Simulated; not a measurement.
Values are calculated unless marked as measured or tabulated.
Species: the radium ion Ra84+. Configuration: [He] 2s2.

Level of theory: Dirac Kohn-Sham, PBE, spin-unpolarised, spherical densities, point nucleus (a radial shooting solver on a logarithmic mesh with Libxc functionals).

Energy parts (eV):
part                      energy
total                 -295514.67
kinetic                389275.31
electron-nucleus      -689304.52
Hartree                  6938.24
exchange-correlation    -2423.70

Orbitals (lengths in bohr, moments of r in powers of bohr; r(90%) holds 90 % of the orbital's charge):
| orbital | occ. | eigenvalue (eV) | <1/r> | <r^4> | r(90%) |
|---|---|---|---|---|---|
| 1s1/2 | 2 | -115624.1 | 114.1 | 2.418e-07 | 0.0267 |
| 2s1/2 | 2 | -28991.41 | 29.79 | 0.00002875 | 0.0913 |
| 2p1/2 | 0 | -28694.63 | 29.61 | 0.00001595 | 0.0787 |
| 2p3/2 | 0 | -25279.78 | 22.64 | 0.00002730 | 0.0902 |
| 3s1/2 | 0 | -12320.95 | 12.27 | 0.0007046 | 0.202 |

The highest occupied level is 2s1/2 at -28991 eV. Summed over all electrons, <r^2> = 0.008703 bohr^2, which gives a Langevin (diamagnetic) susceptibility term of -0.00689 x 10^-6 cm^3/mol. For comparison, the ionisation energy in NIST's Atomic Spectra Database is 29050 eV (theoretical). In exact Kohn-Sham theory the highest level is minus the ionisation energy, but local and semilocal functionals leave it too shallow, through self-interaction and a potential that decays too fast; potentials with the right tail come closer.

The calculation behind this took 0.03 s (wall time) on one thread of Intel Xeon Platinum 8488C. The host was shared with other jobs, which can slow a run.
